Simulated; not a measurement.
# Nudged elastic band run: CH$_{5}$B$_{2}$F

The input (input.yaml):

```yaml
crystal:
  periodic: [false, false, false]
  atoms:
    - { symbol: B, position_ang: [-0.17234, 1.291499, -0.972964] }
    - { symbol: B, position_ang: [0.564375, -0.007951, -0.179065] }
    - { symbol: C, position_ang: [-0.204333, -0.957924, 0.808339] }
    - { symbol: F, position_ang: [1.867086, -0.263219, -0.364977] }
    - { symbol: H, position_ang: [-0.702993, 1.163362, -2.054916] }
    - { symbol: H, position_ang: [-0.26157, 2.390094, -0.469475] }
    - { symbol: H, position_ang: [-1.292732, -0.808522, 0.850885] }
    - { symbol: H, position_ang: [0.200161, -0.794927, 1.8239] }
    - { symbol: H, position_ang: [0.002356, -2.012413, 0.558275] }
basis:
  gaussian: { orbitals: def2-SVP }
hamiltonian:
  xc: pbe0
neb:
  order_check: false
  images: 5
  f_tol: 0.05
  max_iterations: 60
  final_atoms:
    - { symbol: B, position_ang: [-0.17248707, 1.29148883, -0.97309593] }
    - { symbol: B, position_ang: [0.56446385, -0.00810546, -0.17897558] }
    - { symbol: C, position_ang: [-0.20403323, -0.95802381, 0.80829114] }
    - { symbol: F, position_ang: [1.86730977, -0.26236228, -0.36581096] }
    - { symbol: H, position_ang: [-0.26042385, 2.39009355, -0.46964773] }
    - { symbol: H, position_ang: [-0.70400852, 1.16265744, -2.0544737] }
    - { symbol: H, position_ang: [-1.2923988, -0.80746433, 0.85093906] }
    - { symbol: H, position_ang: [0.2004106, -0.79531028, 1.82403577] }
    - { symbol: H, position_ang: [0.00117724, -2.01297467, 0.55873993] }
  initial_path:
    images:
      - { positions_ang: [[-0.17234, 1.291499, -0.972964], [0.564375, -0.007951, -0.179065], [-0.204333, -0.957924, 0.808339], [1.867086, -0.263219, -0.364977], [-0.702993, 1.163362, -2.054916], [-0.26157, 2.390094, -0.469475], [-1.292732, -0.808522, 0.850885], [0.200161, -0.794927, 1.8239], [0.002356, -2.012413, 0.558275]] }
      - { positions_ang: [[-0.17513195, 1.28875726, -0.96451433], [0.57373202, 0.02721293, -0.15215203], [-0.2074782, -0.97556018, 0.77738492], [1.88429321, -0.18201956, -0.24745784], [-0.9178009, 1.23493843, -1.69356428], [-0.04046378, 2.30616229, -0.81161079], [-1.29011906, -0.87373867, 0.74571415], [0.11528363, -0.81548424, 1.81036518], [0.05769503, -2.01026926, 0.53583703]] }
      - { positions_ang: [[-0.1779239, 1.28601552, -0.95606466], [0.58308903, 0.06237687, -0.12523906], [-0.21062341, -0.99319636, 0.74643084], [1.90150042, -0.10082011, -0.12993869], [-1.1326088, 1.30651486, -1.33221256], [0.18064244, 2.22223057, -1.15374658], [-1.28750611, -0.93895533, 0.6405433], [0.03040626, -0.83604149, 1.79683036], [0.11303406, -2.00812553, 0.51339906]] }
      - { positions_ang: [[-0.18071585, 1.28327377, -0.94761499], [0.59244605, 0.0975408, -0.09832609], [-0.21376861, -1.01083253, 0.71547675], [1.91870763, -0.01962067, -0.01241953], [-1.3474167, 1.37809129, -0.97086085], [0.40174866, 2.13829886, -1.49588238], [-1.28489317, -1.004172, 0.53537245], [-0.05447111, -0.85659873, 1.78329554], [0.1683731, -2.00598179, 0.49096109]] }
      - { positions_ang: [[-0.17797293, 1.28601213, -0.95610863], [0.58311865, 0.06232538, -0.12520926], [-0.21052348, -0.99322962, 0.74641488], [1.90157501, -0.10053454, -0.13021667], [-0.98508575, 1.71542537, -0.80378981], [0.03316293, 1.81308506, -1.68207948], [-1.28739504, -0.93860278, 0.64056132], [0.03048946, -0.83616925, 1.79687561], [0.11264115, -2.00831275, 0.51355404]] }
      - { positions_ang: [[-0.17523, 1.28875048, -0.96460228], [0.57379125, 0.02710996, -0.15209242], [-0.20727835, -0.97562672, 0.77735301], [1.88444239, -0.18144841, -0.24801382], [-0.6227548, 2.05275946, -0.63671877], [-0.33542279, 1.48787125, -1.86827659], [-1.28989692, -0.87303355, 0.74575019], [0.11545003, -0.81573976, 1.81045569], [0.05690919, -2.01064371, 0.53614698]] }
      - { positions_ang: [[-0.17248707, 1.29148883, -0.97309593], [0.56446385, -0.00810546, -0.17897558], [-0.20403323, -0.95802381, 0.80829114], [1.86730977, -0.26236228, -0.36581096], [-0.26042385, 2.39009355, -0.46964773], [-0.70400852, 1.16265744, -2.0544737], [-1.2923988, -0.80746433, 0.85093906], [0.2004106, -0.79531028, 1.82403577], [0.00117724, -2.01297467, 0.55873993]] }
```

Run as:

```bash
$ dft run input.yaml --threads 1 --pin off --max-ram 2048MiB --backend cpu --events-out ev --progress --plain --runs-dir out
```

Output, in part (warnings, iteration lines, the closing report on the highest movable image, with atoms numbered from 0):

```
NEB end point (image 0): max|allowed force component| = 1.927e-3 eV/Å (the criterion of neb.relax_end_points is 1.000e-2)
NEB end point (image 6): max|allowed force component| = 9.836e-3 eV/Å (the criterion of neb.relax_end_points is 1.000e-2)
NEB iter   1: max|band force component| = 1.312e1 eV/Å  barrier→ = 3.8787 eV  barrier← = 3.8787 eV  Δτ_max = 0.1966 Å  (162 SCF iters)
NEB iter   2: max|band force component| = 2.881e0 eV/Å  barrier→ = 0.6877 eV  barrier← = 0.6877 eV  Δτ_max = 0.1899 Å  (134 SCF iters)
NEB iter   3: max|band force component| = 1.439e0 eV/Å  barrier→ = 0.4922 eV  barrier← = 0.4922 eV  Δτ_max = 0.1256 Å  (133 SCF iters)
NEB iter   4: max|band force component| = 6.398e-1 eV/Å  barrier→ = 0.2760 eV  barrier← = 0.2760 eV  Δτ_max = 0.0896 Å  (135 SCF iters)
NEB iter   5: max|band force component| = 2.281e-1 eV/Å  barrier→ = 0.2750 eV  barrier← = 0.2750 eV  CI = image 3  Δτ_max = 0.0235 Å  (129 SCF iters)
NEB iter   6: max|band force component| = 1.206e-1 eV/Å  barrier→ = 0.2746 eV  barrier← = 0.2746 eV  CI = image 3  Δτ_max = 0.0509 Å  (117 SCF iters)
NEB iter   7: max|band force component| = 6.359e-2 eV/Å  barrier→ = 0.2735 eV  barrier← = 0.2735 eV  CI = image 3  Δτ_max = 0.0633 Å  (119 SCF iters)
NEB iter   8: max|band force component| = 5.530e-2 eV/Å  barrier→ = 0.2727 eV  barrier← = 0.2727 eV  CI = image 3  Δτ_max = 0.0595 Å  (116 SCF iters)
NEB iter   9: max|band force component| = 7.514e-2 eV/Å  barrier→ = 0.2716 eV  barrier← = 0.2716 eV  CI = image 3  Δτ_max = 0.0298 Å  (112 SCF iters)
NEB iter  10: max|band force component| = 1.166e-1 eV/Å  barrier→ = 0.2703 eV  barrier← = 0.2703 eV  CI = image 3  Δτ_max = 0.0149 Å  (120 SCF iters)
NEB iter  11: max|band force component| = 1.491e-1 eV/Å  barrier→ = 0.2697 eV  barrier← = 0.2697 eV  CI = image 3  Δτ_max = 0.0075 Å  (121 SCF iters)
NEB iter  12: max|band force component| = 5.871e-2 eV/Å  barrier→ = 0.2694 eV  barrier← = 0.2694 eV  CI = image 3  Δτ_max = 0.0149 Å  (117 SCF iters)
NEB iter  13: max|band force component| = 4.885e-2 eV/Å  barrier→ = 0.2687 eV  barrier← = 0.2687 eV  CI = image 3  Δτ_max = 0.0149 Å  (120 SCF iters)
NEB iter  14: max|band force component| = 4.885e-2 eV/Å  barrier→ = 0.2681 eV  barrier← = 0.2680 eV  CI = image 3  Δτ_max = 0.0298 Å  (24 SCF iters)
NEB iter  15: max|band force component| = 4.885e-2 eV/Å  barrier→ = 0.2667 eV  barrier← = 0.2667 eV  CI = image 3  Δτ_max = 0.0595 Å  (24 SCF iters)
NEB iter  16: max|band force component| = 5.508e-2 eV/Å  barrier→ = 0.2642 eV  barrier← = 0.2642 eV  CI = image 3  Δτ_max = 0.1190 Å  (24 SCF iters)
NEB iter  17: max|band force component| = 1.648e-1 eV/Å  barrier→ = 0.2615 eV  barrier← = 0.2615 eV  CI = image 3  Δτ_max = 0.0596 Å  (130 SCF iters)
NEB iter  18: max|band force component| = 1.718e-1 eV/Å  barrier→ = 0.2595 eV  barrier← = 0.2595 eV  CI = image 3  Δτ_max = 0.0298 Å  (123 SCF iters)
NEB iter  19: max|band force component| = 6.828e-2 eV/Å  barrier→ = 0.2587 eV  barrier← = 0.2587 eV  CI = image 3  Δτ_max = 0.0596 Å  (119 SCF iters)
NEB iter  20: max|band force component| = 5.202e-2 eV/Å  barrier→ = 0.2575 eV  barrier← = 0.2575 eV  CI = image 3  Δτ_max = 0.0595 Å  (117 SCF iters)
NEB iter  21: max|band force component| = 7.643e-2 eV/Å  barrier→ = 0.2570 eV  barrier← = 0.2570 eV  CI = image 3  Δτ_max = 0.0298 Å  (119 SCF iters)
NEB iter  22: max|band force component| = 1.716e-1 eV/Å  barrier→ = 0.2582 eV  barrier← = 0.2582 eV  CI = image 3  Δτ_max = 0.0149 Å  (119 SCF iters)
NEB iter  23: max|band force component| = 7.757e-2 eV/Å  barrier→ = 0.2563 eV  barrier← = 0.2563 eV  CI = image 3  Δτ_max = 0.0298 Å  (122 SCF iters)
NEB iter  24: max|band force component| = 2.903e-2 eV/Å  barrier→ = 0.2556 eV  barrier← = 0.2556 eV  CI = image 3  Δτ_max = 0.0129 Å  (215 SCF iters)
NEB iter  25: max|band force component| = 3.151e-2 eV/Å  barrier→ = 0.2554 eV  barrier← = 0.2554 eV  CI = image 3  Δτ_max = 0.0000 Å  (49 SCF iters)
Total energy: -5178.27952471 eV, -190.2982625693 hartree
Atom 0 at    -0.175536     1.394816    -0.857318 Å, force     0.001969     0.001023     0.002689 eV/Å
Atom 1 at     0.567414    -0.023546    -0.160693 Å, force    -0.002486    -0.000942    -0.005491 eV/Å
Atom 2 at    -0.179295    -1.074195     0.723980 Å, force     0.005682     0.011738     0.016007 eV/Å
Atom 3 at     1.871804    -0.206419    -0.383582 Å, force    -0.000644    -0.001397    -0.001355 eV/Å
Atom 4 at    -1.354616     1.632317    -0.712660 Å, force    -0.000017     0.001047     0.000218 eV/Å
Atom 5 at     0.463107     2.190463    -1.508793 Å, force    -0.000455    -0.001020    -0.001218 eV/Å
Atom 6 at    -1.128613    -1.382770     0.255049 Å, force    -0.001305    -0.002814    -0.005821 eV/Å
Atom 7 at    -0.480974    -0.569214     1.661894 Å, force    -0.003116    -0.006673    -0.004463 eV/Å
Atom 8 at     0.416719    -1.961452     0.982124 Å, force     0.000373    -0.000962    -0.000565 eV/Å
Dipole moment:    -0.212954    -0.067044     0.110750 e Å
```

It converged. The band force fell under the threshold earlier too, but the program's further tests of the path sent the band on. A vibrational analysis at the climbing image gives one clearly imaginary mode, 253i cm⁻¹: a first-order saddle point.

Final band (atoms are numbered from 1 in the order of the input):

| image | path coordinate (Å) | energy (eV) | dihedral H5–B1–B2–F4 (°) |
| --- | --- | --- | --- |
| 0 | 0.00 | 0.000 | 91 |
| 1 | 1.03 | 0.009 | 93 |
| 2 | 2.06 | 0.114 | 129 |
| 3 | 3.10 | 0.255 | 179 |
| 4 | 3.83 | 0.175 | -145 |
| 5 | 4.56 | 0.038 | -113 |
| 6 | 5.29 | 0.000 | -93 |

Run time: 3.5 min on 1 thread of Arm Neoverse V2, with other jobs on the host, peak memory 0.15 GiB.
